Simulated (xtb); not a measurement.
xtb input:

```bash
xtb mol.xyz --gfn 2 --ohess tight --chrg -1 --uhf 1
```
mol.xyz:
```
2

Br     0.08435315    -0.08892153    -1.54873179
Br    -0.10366129     0.05812370     1.53302240
```

Task: Predict the final energy.

Result: -8.43685 Eh (GFN2-xTB).
